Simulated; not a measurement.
The numbers below are computed, except where a source is named.
Q: Valence configurations of Pu (all share [Rn]). Level of theory: Dirac Kohn-Sham, PBE, spin-unpolarised, spherical densities, finite nucleus; open shells fill j = l - 1/2 first; Fermi nuclear charge, rms radius 5.8948 fm (a radial shooting solver on a logarithmic mesh with Libxc functionals). Order these by energy: 5f5 7s2 7p1; 5f6 6d1 7s1; 5f6 7s1 7p1; 5f6 7s1.5 7p0.5; 5f4 7s2 7p2; 5f6 6d0.5 7s1.5; 5f6 6d2; 5f6 7s2; 5f5 6d1 7s2; 5f5.5 7s2 7p0.5.

A: From the lowest, in eV above it: 5f6 7s2 0.000; 5f5.5 7s2 7p0.5 0.869; 5f6 6d0.5 7s1.5 1.159; 5f6 7s1.5 7p0.5 1.253; 5f5 6d1 7s2 1.634; 5f6 6d1 7s1 2.339; 5f6 7s1 7p1 2.538; 5f5 7s2 7p1 2.835; 5f6 6d2 4.741; 5f4 7s2 7p2 10.434. NIST lists [Rn] 5f6 7s2 as the ground configuration; this level of theory agrees among the configurations tried. The energies are those of spherical spin-averaged densities, not of single terms.

Time and hardware: 10 timed runs behind this needed 0.21 to 0.31 s of wall time each (median 0.23 s), on one thread (processor not recorded).
